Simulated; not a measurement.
Numerical settings for the hassium ion Hs+, [Rn] 5f14 6d5 7s2. All-electron calculation, Dirac Kohn-Sham, PBE, spin-unpolarised, spherical densities, finite nucleus; open shells fill j = l - 1/2 first; Fermi nuclear charge, rms radius 5.97 fm (estimated from 0.836 A^(1/3) + 0.57 fm). Program: a radial shooting solver on a logarithmic mesh with Libxc functionals. The defaults (mesh step 0.008 in ln r, mesh end at 40 bohr or more with all orbitals vanishing there, Anderson mixing 0.5 over 9 steps, residual threshold near 1e-9 with the energy settled to 1e-9 hartree or 1e-11 of itself, here a cap of 100 iterations) give E = -42861.037 hartree and 6d5/2 at -12.883 eV in 15 iterations. Times are rough (one thread of a shared host). Changes against that run (0 stands for a change within the tolerance of the run):

| setting | iterations | converged | E (mhartree) | e(6d5/2) (meV) | CPU (s) |
|---|---|---|---|---|---|
| mesh step in ln r 0.012 | 15 | yes | 0 | 0 | 0.11 |
| mesh step in ln r 0.005 | 15 | yes | 0 | 0 | 0.26 |
| mesh step in ln r 0.03 | 15 | yes | +0.0363 | 0 | 0.05 |
| mesh end (bohr) 3 | 14 | level above zero | +2.22e+03 | +1.59e+04 | 0.13 |
| mesh end (bohr) 20 | 15 | yes | 0 | 0 | 0.15 |
| residual threshold 0.01 | 9 | yes | 0 | +0.346 | 0.12 |
| residual threshold 1e-16 | 100 | no | 0 | 0 | 0.48 |
| mixing 0.01 | 27 | yes | 0 | 0 | 0.28 |
| linear mixing, mixing 0.8 | 100 | no | +44.6 | +897 | 1.5 |
| linear mixing, mixing 0.5 | 31 | yes | 0 | 0 | 0.29 |
| mixing history 3 | 17 | yes | 0 | 0 | 0.17 |
| iteration cap 2 | 2 | no | +4.78e+03 | -1.24e+04 | 0.04 |

Settled on a wrong energy, with an occupied level pushed above zero by the early mesh end: mesh end (bohr) 3 (+2.22 hartree). Apart from these: no run marked as converged misses the energy by more than 1 mhartree. A mesh that ends early acts as a hard wall.

Hardware used for the timed runs behind this: one thread of Intel Xeon 6975P-C. The machines were shared with other jobs.
